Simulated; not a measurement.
The aim was a calculation of Cl$_{2}$Sr, triplet, at a GFN2-xTB geometry (such geometries of metal compounds can be far from the true shape) (a higher spin typed on purpose: for a closed-shell molecule this is an excited state) (core potentials on Sr) with HF/def2-SVP.

The program was given this input:
Input:
```yaml
crystal:
  periodic: [false, false, false]
  atoms:
    - {symbol: Sr, position_ang: [0.50354995, -0.98029751, 0.16357802]}
    - {symbol: Cl, position_ang: [0.31464289, 1.39392006, -1.09624314]}
    - {symbol: Cl, position_ang: [-1.44022513, 0.79733320, 0.73059816]}
basis:
  gaussian:
    orbitals: def2-SVP
hamiltonian:
  xc: hf
magnetization: {spin_polarized: true, initial_magnetization: 2}
kpoints:
  mp_grid: {grid: [1, 1, 1]}
```

It wrote (shortened):

```
Error: invalid value for `basis.gaussian`: such a run doesn't read kpoints; remove what it names
```

### Question
Find the mistake and give the fix.

### Answer
A plane-wave key was typed in a Gaussian-basis run. The program stops before any SCF cycle: `Error: invalid value for 'basis.gaussian': such a run doesn't read kpoints; remove what it names`. Mend: drop it.
```diff
 magnetization: {spin_polarized: true, initial_magnetization: 2}
-kpoints:
-  mp_grid: {grid: [1, 1, 1]}
```
The mended run converges to -949.11971 Eh.
